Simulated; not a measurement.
Two isomers of C3H7FSi: A = `C=CC[SiH2]F`, B = `C/C=C(\F)[SiH3]`.

Program: an electronic-structure code. Geometries: PBE0-D4/def2-TZVP. ΔE: electronic, gas phase. CCSD(T)/CBS adds triple-zeta CCSD(T) − MP2 to the extrapolated MP2 energy (def2 sets, frozen cores). Functionals use def2-TZVPP. One conformer a species, not always the lowest.

A:

```xyz
12

C     0.685   -1.703    0.756
C    -0.236   -0.747    0.795
C     0.017    0.703    0.548
Si   -0.373    1.058   -1.246
F    -0.329    2.638   -1.520
H     0.423   -2.743    0.908
H     1.732   -1.478    0.579
H    -1.272   -1.027    0.970
H     1.062    0.964    0.737
H    -0.609    1.335    1.185
H    -1.736    0.581   -1.589
H     0.636    0.418   -2.123
```

B:

Z-matrix (Å, degrees):
```
C
C 1 1.488
H 1 1.094 2 110.6
H 1 1.089 2 111.6 3 -121.0
H 1 1.094 2 110.6 3 118.1
C 2 1.328 1 125.9 3 121.5
H 2 1.086 1 118.1 3 -58.6
Si 6 1.870 2 126.4 1 -180.0
F 6 1.360 2 119.2 1 -0.0
H 8 1.486 6 110.3 2 120.0
H 8 1.485 6 110.3 2 -120.2
H 8 1.484 6 107.5 2 -0.1
```

Q: Which isomer does CCSD(T)/CBS put lower? Give the gap. (An estimate is asked.)

A: the program gave: A, by 211.3 kJ/mol.

Q: Give E(B) − E(A) in kJ/mol with PBE0-D4, CCSD/def2-TZVPP, LDA (SPW92), MP2/def2-TZVPP, PBE-D4, HF/def2-TZVPP, ωB97M-V. (Estimate.)

A: The calculation gave: PBE0-D4 193.9, CCSD/def2-TZVPP 209.0, LDA (SPW92) 180.3, MP2/def2-TZVPP 218.4, PBE-D4 184.3, HF/def2-TZVPP 210.7, ωB97M-V 201.7. None reverses the order clearly.

Q: Does the order hold for the free energy at 298.15 K (harmonic terms from PBE0-D4)? (Best estimate.)

A: the program gave: Yes: G(B) − G(A) = +204.7 kJ/mol, for one conformer each.

Largest T1 diagnostic: 0.012.

At CCSD(T), def2-SVP lies −32.0 kJ/mol from the extrapolated value and def2-TZVPP −4.7 kJ/mol. From PBE to PBE0 (25 % exact exchange), in def2-TZVPP and without D4, E(B) − E(A) moves by +9.7 kJ/mol.

Wall-clock times of runs on species here (12 atoms): PBE-D4/def2-TZVPP single point (2 runs), 2.6 to 3.6 s each on 2 to 4 threads; CCSD(T)/def2-SVP single point (2 runs), 6 to 7.5 s each on 2 to 4 threads; PBE0-D4/def2-TZVP relaxation (2 runs), 7.5 to 23 s each on 2 to 4 threads, plus one NVIDIA H100 GPU for one of the runs; PBE0-D4/def2-TZVP vibrational analysis (2 runs), 81 s to 2.8 min each on 2 to 4 threads, plus one NVIDIA H100 GPU for one of the runs. They ran on AMD EPYC 7R13 or Arm Neoverse V1 (where recorded). Some hosts and some GPUs were shared, so the times are rough. The program was a development build.
